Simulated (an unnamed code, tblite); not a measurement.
Species of one formula, C10H12F6NiO6 (triplet), each relaxed with PBE-D4/def2-SVP in the unnamed code.

The xTB rows come from tblite. LC-ωPBE has ω = 0.4 bohr⁻¹. Correlated methods freeze 27 core orbitals; core or outer-core shells of Ni are correlated, in sets that lack core-valence functions. Single mean-field runs in def2-TZVP are fitted with def2-universal-jkfit.

Other spin states weren't relaxed.

A:

```xyz
35

C    -0.7784    1.7561    2.2239
C    -1.7808    2.7024    2.8519
C     0.2680    1.2424    3.0393
C     1.2839    0.3953    2.5717
C     2.3658   -0.0058    3.6041
C     0.7826   -1.7516   -2.2255
C     1.7795   -2.7042   -2.8530
C    -0.2686   -1.2438   -3.0386
C    -1.2834   -0.3954   -2.5712
C    -2.3695    0.0001   -3.6013
F     1.8116   -0.6841    4.6381
F     2.9691    1.0942    4.1222
F     3.3127   -0.7792    3.0563
F    -2.9604   -1.1027   -4.1274
F    -1.8224    0.6917   -4.6302
F    -3.3252    0.7593   -3.0486
Ni    0.0039    0.0046   -0.0021
O     1.1737    1.5525   -0.8772
O    -1.1666   -1.5415    0.8755
O    -0.9446    1.4804    0.9909
O     1.4446   -0.0863    1.4055
O     0.9541   -1.4696   -0.9949
O    -1.4388    0.0935   -1.4072
H     1.9503    1.4675   -0.2854
H     0.6746    2.3085   -0.5035
H    -0.6693   -2.2999    0.5044
H    -1.9433   -1.4568    0.2838
H    -2.4104    2.1522    3.5825
H    -2.4340    3.1293    2.0697
H    -1.2747    3.5157    3.4097
H     0.3010    1.5515    4.0930
H     2.4762   -3.0789   -2.0818
H     2.3596   -2.1816   -3.6419
H     1.2654   -3.5560   -3.3425
H    -0.3065   -1.5595   -4.0903
```

B:

| atom | x (Å) | y (Å) | z (Å) |
| --- | --- | --- | --- |
| C1 | -0.033 | 1.872 | 0.689 |
| C2 | -0.440 | 2.352 | 2.062 |
| C3 | -0.682 | 2.431 | -0.449 |
| C4 | -0.436 | 2.041 | -1.772 |
| C5 | -1.156 | 2.785 | -2.912 |
| C6 | 1.164 | -2.271 | 1.178 |
| C7 | 1.958 | -3.082 | 2.179 |
| C8 | -0.250 | -2.197 | 1.342 |
| C9 | -1.119 | -1.543 | 0.459 |
| C10 | -2.607 | -1.442 | 0.846 |
| F11 | -0.261 | 3.479 | -3.652 |
| F12 | -2.089 | 3.657 | -2.472 |
| F13 | -1.769 | 1.902 | -3.731 |
| F14 | -2.879 | -0.165 | 1.227 |
| F15 | -2.951 | -2.252 | 1.873 |
| F16 | -3.404 | -1.735 | -0.198 |
| Ni17 | 1.019 | -0.276 | -0.933 |
| O18 | 3.083 | 0.289 | -0.968 |
| O19 | 0.940 | -1.381 | -2.769 |
| O20 | 0.855 | 0.955 | 0.655 |
| O21 | 0.349 | 1.128 | -2.192 |
| O22 | 1.814 | -1.702 | 0.243 |
| O23 | -0.853 | -0.946 | -0.636 |
| H24 | 3.324 | -0.488 | -0.414 |
| H25 | 3.007 | 1.010 | -0.309 |
| H26 | 0.653 | -0.576 | -3.259 |
| H27 | 0.088 | -1.831 | -2.587 |
| H28 | 0.414 | 2.274 | 2.761 |
| H29 | -1.239 | 1.673 | 2.431 |
| H30 | -0.844 | 3.382 | 2.057 |
| H31 | -1.420 | 3.224 | -0.283 |
| H32 | 1.762 | -2.727 | 3.211 |
| H33 | 3.038 | -3.006 | 1.960 |
| H34 | 1.653 | -4.149 | 2.142 |
| H35 | -0.690 | -2.686 | 2.220 |

**Question.** Estimate their order by electronic energy at PBE0-D4/def2-TZVP, counted from the lowest.

**Answer.** B (0.0) < A (3.4), in kcal/mol.

**Question.** Do the other levels pick the same lowest one?

**Answer.** All that were run do. Energies above each level's lowest (kcal/mol):

```csv
level,A,B
GFN1-xTB,0.9,0.0
GFN2-xTB,4.5,0.0
HF/def2-SVP,2.4,0.0
PBE-D4/def2-SVP,7.0,0.0
PBE-D4/def2-TZVP,4.0,0.0
r2SCAN-D4/def2-TZVP,3.9,0.0
PBE0-D4/def2-SVP,6.0,0.0
PBE0-D4/def2-TZVP,3.4,0.0
LC-ωPBE/def2-TZVP,2.0,0.0
RPA@PBE/def2-SVP,5.1,0.0
MP2/def2-SVP,5.0,0.0
```
Point groups (tolerance 0.1 Å): A not assigned, B not assigned. A and B have the same bonds, so they are conformers or stereoisomers. From def2-SVP to def2-TZVP the PBE0 values move by up to 2.7 kcal/mol, so results in the small set are rough.

Run times (inputs of 35 atoms): wall time on 2 threads of AMD EPYC 7R13, plus one NVIDIA H100 GPU. For example: PBE-D4/def2-SVP single point in the unnamed code (2 runs), 5 to 6 s each on one NVIDIA H100 GPU, with 2 threads; PBE0-D4/def2-SVP single point in the unnamed code (2 runs), 6.5 to 8.5 s each on one NVIDIA H100 GPU, with 2 threads; r2SCAN-D4/def2-TZVP single point in the unnamed code (2 runs), 8.5 to 9 s each on one NVIDIA H100 GPU, with 2 threads; PBE0-D4/def2-TZVP single point in the unnamed code (2 runs), 8.5 to 11 s each on one NVIDIA H100 GPU, with 2 threads; LC-wPBE/def2-TZVP single point in the unnamed code (2 runs), 11 to 12 s each on one NVIDIA H100 GPU, with 2 threads. Each time covers all that its run computed. The hosts and some GPUs were shared, so the times are rough. The unnamed code was a development build.
